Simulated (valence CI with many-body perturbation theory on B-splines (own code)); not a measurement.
**E1 line list for Fm⁶⁷⁺**

Calculated by configuration interaction combined with many-body perturbation theory (CI+MBPT): five valence electrons over a frozen Dirac-Fock core [Ar] 3d10, radial functions for each j: 9 s, 9 p, 8 d, 6 f, 3 g, 1 h, with the one-electron correlation potential Σ1 (screened to all orders), the two-electron term Σ2, the three-electron term Σ3, Breit, model QED; selected single and double excitations, second order for the rest (own B-spline code, finite nucleus).

The last digits are not significant, and no measured levels were compared; by estimate large intervals hold to a few tenths of a per cent, small ones and those within an open d or f shell to about a per cent. Among the levels kept, up to 540 cm⁻¹ of a level comes from second order outside the variational space, and about a tenth of that is noise between levels of different J, which matters for small intervals.

Lines 101 to 150 of 221 in falling wavelength, among levels below 9119.4 × 10³ cm⁻¹, chosen from the strongest by gf and those to the six lowest levels. Wavelengths and rates use the calculated energies. Electric multipoles are in the length gauge, E1 and E2 with the static RPA response of the core. Weak lines are less certain than strong ones. Lines between different terms over intervals too small for the method are left out, as are lines whose strength nearly cancels. Where a level lies close to another of its J and parity, the split of strength between their lines is uncertain. The highest levels of a list are the least certain.

Levels are named by their leading jj configuration (3d3/2^4 stands for four electrons in 3d with j = 3/2), which in mixed levels can hold well under half, so a name can repeat and another be missing. Letters in brackets count levels of one name in rising energy.

| λ vac (nm) | Upper | Lower | A (s⁻¹) | S (a.u.) with core polarisation | S without |
| --- | --- | --- | --- | --- | --- |
| 3.597 | (4s 4p1/2^2 4p3/2 4d5/2) J=3/2 [a] | (4s 4p1/2^2 4p3/2^2) J=1/2 | 5.70e+10 | 5.24e-03 | 5.45e-03 |
| 3.564 | (4s^2 4p1/2 4d3/2 4d5/2) J=7/2 | (4s^2 4p1/2 4p3/2 4d3/2) J=7/2 | 2.67e+11 | 4.77e-02 | 4.96e-02 |
| 3.557 | (4s^2 4p1/2 4p3/2 4d5/2) J=3/2 [a] | (4s^2 4p1/2 4p3/2^2) J=5/2 | 8.54e+10 | 7.59e-03 | 7.91e-03 |
| 3.539 | (4s^2 4p1/2 4p3/2 4f5/2) J=5/2 [b] | (4s^2 4p1/2 4p3/2 4d3/2) J=3/2 [b] | 1.22e+11 | 1.60e-02 | 1.67e-02 |
| 3.537 | (4s^2 4p1/2 4d3/2 4d5/2) J=5/2 | (4s^2 4p1/2 4p3/2 4d3/2) J=7/2 | 4.46e+10 | 5.84e-03 | 6.09e-03 |
| 3.535 | (4s^2 4p1/2 4p3/2 4f5/2) J=7/2 [a] | (4s^2 4p1/2 4p3/2 4d3/2) J=5/2 [b] | 5.31e+10 | 9.25e-03 | 9.65e-03 |
| 3.534 | (4s^2 4p1/2 4p3/2 4f5/2) J=5/2 [a] | (4s^2 4p1/2 4p3/2 4d3/2) J=5/2 [b] | 1.05e+11 | 1.37e-02 | 1.43e-02 |
| 3.527 | (4s^2 4p1/2 4p3/2 4d5/2) J=5/2 [a] | (4s^2 4p1/2 4p3/2^2) J=5/2 | 5.34e+11 | 6.94e-02 | 7.23e-02 |
| 3.525 | (4s^2 4p1/2 4d3/2 4d5/2) J=9/2 | (4s^2 4p1/2 4p3/2 4d3/2) J=7/2 | 2.87e+11 | 6.21e-02 | 6.47e-02 |
| 3.525 | (4s^2 4p1/2 4p3/2 4f5/2) J=7/2 [b] | (4s^2 4p1/2 4p3/2 4d3/2) J=5/2 [b] | 1.64e+10 | 2.84e-03 | 2.97e-03 |
| 3.501 | (4s^2 4p1/2 4p3/2 4f5/2) J=5/2 [b] | (4s^2 4p1/2 4p3/2 4d3/2) J=5/2 [b] | 2.08e+11 | 2.65e-02 | 2.75e-02 |
| 3.479 | (4s^2 4p1/2 4p3/2 4d5/2) J=3/2 [a] | (4s^2 4p1/2 4p3/2^2) J=3/2 | 7.20e+11 | 5.99e-02 | 6.23e-02 |
| 3.479 | (4s^2 4p1/2 4d3/2 4d5/2) J=7/2 | (4s^2 4p1/2 4p3/2 4d3/2) J=5/2 [a] | 3.76e+11 | 6.25e-02 | 6.51e-02 |
| 3.473 | (4s 4p1/2^2 4p3/2 4d5/2) J=5/2 [a] | (4s 4p1/2^2 4p3/2^2) J=5/2 | 7.73e+11 | 9.59e-02 | 9.98e-02 |
| 3.471 | (4s 4p1/2^2 4p3/2 4d5/2) J=1/2 | (4s 4p1/2^2 4p3/2^2) J=3/2 | 1.03e+11 | 4.25e-03 | 4.43e-03 |
| 3.467 | (4s^2 4p1/2 4d3/2 4d5/2) J=5/2 | (4s^2 4p1/2 4p3/2 4d3/2) J=3/2 [a] | 3.13e+11 | 3.86e-02 | 4.02e-02 |
| 3.457 | (4s^2 4p1/2 4d3/2 4d5/2) J=3/2 [b] | (4s^2 4p1/2 4p3/2 4d3/2) J=1/2 [b] | 2.55e+11 | 2.08e-02 | 2.16e-02 |
| 3.454 | (4s 4p1/2^2 4p3/2 4d5/2) J=1/2 | (4s 4p1/2^2 4p3/2^2) J=1/2 | 1.21e+12 | 4.92e-02 | 5.12e-02 |
| 3.453 | (4s^2 4p1/2 4d3/2 4d5/2) J=5/2 | (4s^2 4p1/2 4p3/2 4d3/2) J=5/2 [a] | 5.72e+11 | 6.97e-02 | 7.26e-02 |
| 3.451 | (4s^2 4p1/2^2 4d5/2) J=5/2 | (4s^2 4p1/2^2 4p3/2) J=3/2 | 1.10e+12 | 1.34e-01 | 1.39e-01 |
| 3.450 | (4s^2 4p1/2 4p3/2 4d5/2) J=5/2 [a] | (4s^2 4p1/2 4p3/2^2) J=3/2 | 2.14e+11 | 2.61e-02 | 2.71e-02 |
| 3.446 | (4s^2 4p1/2 4d3/2 4d5/2) J=3/2 [b] | (4s^2 4p1/2 4p3/2 4d3/2) J=3/2 [b] | 5.51e+11 | 4.45e-02 | 4.63e-02 |
| 3.437 | (4s 4p1/2^2 4p3/2 4d5/2) J=3/2 [b] | (4s 4p1/2^2 4p3/2^2) J=3/2 | 1.48e+11 | 1.19e-02 | 1.24e-02 |
| 3.430 | (4s^2 4p1/2 4p3/2 4d5/2) J=3/2 [b] | (4s^2 4p1/2 4p3/2^2) J=1/2 | 1.14e+12 | 9.04e-02 | 9.41e-02 |
| 3.423 | (4s^2 4p1/2 4d3/2 4d5/2) J=3/2 [a] | (4s^2 4p1/2 4p3/2 4d3/2) J=1/2 [a] | 3.16e+11 | 2.50e-02 | 2.61e-02 |
| 3.422 | (4s^2 4p1/2 4d3/2 4d5/2) J=3/2 [a] | (4s^2 4p1/2 4p3/2 4d3/2) J=3/2 [a] | 7.76e+11 | 6.14e-02 | 6.40e-02 |
| 3.420 | (4s 4p1/2^2 4p3/2 4d5/2) J=3/2 [b] | (4s 4p1/2^2 4p3/2^2) J=1/2 | 9.34e+11 | 7.38e-02 | 7.68e-02 |
| 3.413 | (4s^2 4p1/2 4p3/2 4f5/2) J=5/2 [c] | (4s^2 4p1/2 4p3/2 4d3/2) J=3/2 [b] | 1.25e+12 | 1.48e-01 | 1.54e-01 |
| 3.411 | (4s^2 4p1/2 4p3/2 4d5/2) J=1/2 | (4s^2 4p1/2 4p3/2^2) J=1/2 | 1.47e+12 | 5.75e-02 | 6.00e-02 |
| 3.408 | (4s^2 4p1/2 4d3/2 4d5/2) J=3/2 [a] | (4s^2 4p1/2 4p3/2 4d3/2) J=5/2 [a] | 1.56e+11 | 1.22e-02 | 1.27e-02 |
| 3.403 | (4s 4p1/2^2 4p3/2 4d5/2) J=7/2 [a] | (4s 4p1/2^2 4p3/2^2) J=5/2 | 1.14e+12 | 1.78e-01 | 1.85e-01 |
| 3.402 | (4s 4p1/2^2 4p3/2 4d5/2) J=5/2 [b] | (4s 4p1/2^2 4p3/2^2) J=3/2 | 1.88e+12 | 2.19e-01 | 2.28e-01 |
| 3.402 | (4s^2 4p1/2 4d3/2^2) J=3/2 | (4s 4p1/2^2 4p3/2^2) J=5/2 | 8.01e+10 | 6.23e-03 | 6.49e-03 |
| 3.401 | (4s^2 4p1/2 4d3/2 4d5/2) J=1/2 | (4s^2 4p1/2 4p3/2 4d3/2) J=1/2 [a] | 1.11e+12 | 4.30e-02 | 4.48e-02 |
| 3.401 | (4s^2 4p1/2 4d3/2 4d5/2) J=1/2 | (4s^2 4p1/2 4p3/2 4d3/2) J=3/2 [a] | 3.09e+11 | 1.20e-02 | 1.25e-02 |
| 3.391 | (4s^2 4p1/2 4p3/2 4d5/2) J=5/2 [b] | (4s^2 4p1/2 4p3/2^2) J=5/2 | 3.91e+11 | 4.52e-02 | 4.71e-02 |
| 3.367 | (4s^2 4p1/2 4p3/2 4d5/2) J=7/2 [b] | (4s^2 4p1/2 4p3/2^2) J=5/2 | 2.02e+12 | 3.04e-01 | 3.16e-01 |
| 3.366 | (4s 4p1/2^2 4p3/2 4d5/2) J=3/2 [a] | (4s 4p1/2^2 4p3/2^2) J=5/2 | 9.35e+10 | 7.04e-03 | 7.34e-03 |
| 3.331 | (4s^2 4p1/2 4p3/2 4d5/2) J=3/2 [b] | (4s^2 4p1/2 4p3/2^2) J=5/2 | 1.72e+11 | 1.25e-02 | 1.31e-02 |
| 3.320 | (4s^2 4p1/2 4p3/2 4d5/2) J=5/2 [b] | (4s^2 4p1/2 4p3/2^2) J=3/2 | 2.13e+12 | 2.31e-01 | 2.41e-01 |
| 3.311 | (4s 4p1/2^2 4p3/2 4d5/2) J=7/2 [b] | (4s 4p1/2^2 4p3/2^2) J=5/2 | 7.63e+11 | 1.09e-01 | 1.14e-01 |
| 3.309 | (4s^2 4p1/2 4p3/2 4f5/2) J=7/2 [b] | (4s^2 4p1/2 4p3/2 4d3/2) J=7/2 | 5.80e+10 | 8.29e-03 | 8.62e-03 |
| 3.262 | (4s^2 4p1/2 4p3/2 4d5/2) J=3/2 [b] | (4s^2 4p1/2 4p3/2^2) J=3/2 | 3.12e+08 | 2.14e-05 | 2.22e-05 |
| 3.258 | (4s^2 4p1/2^2 4f5/2) J=5/2 | (4s^2 4p1/2^2 4d3/2) J=3/2 | 8.84e+11 | 9.06e-02 | 9.43e-02 |
| 3.257 | (4s^2 4p1/2 4p3/2 4f5/2) J=5/2 [a] | (4s^2 4p1/2 4p3/2 4d3/2) J=3/2 [a] | 9.33e+11 | 9.54e-02 | 9.93e-02 |
| 3.245 | (4s^2 4p1/2 4p3/2 4d5/2) J=1/2 | (4s^2 4p1/2 4p3/2^2) J=3/2 | 1.62e+11 | 5.48e-03 | 5.71e-03 |
| 3.244 | (4s^2 4p1/2 4p3/2 4f5/2) J=7/2 [a] | (4s^2 4p1/2 4p3/2 4d3/2) J=5/2 [a] | 8.69e+11 | 1.17e-01 | 1.22e-01 |
| 3.236 | (4s^2 4p1/2 4p3/2 4f5/2) J=7/2 [b] | (4s^2 4p1/2 4p3/2 4d3/2) J=5/2 [a] | 4.72e+11 | 6.32e-02 | 6.58e-02 |
| 3.232 | (4s^2 4p1/2 4p3/2 4f5/2) J=3/2 | (4s^2 4p1/2 4p3/2 4d3/2) J=1/2 [a] | 8.12e+11 | 5.41e-02 | 5.63e-02 |
| 3.232 | (4s^2 4p1/2 4p3/2 4f5/2) J=3/2 | (4s^2 4p1/2 4p3/2 4d3/2) J=3/2 [a] | 1.04e+11 | 6.92e-03 | 7.20e-03 |

Cost: the run behind this took 3.4 min of wall time on one thread of Arm Neoverse V2. The host was shared with other jobs, which can slow a run.
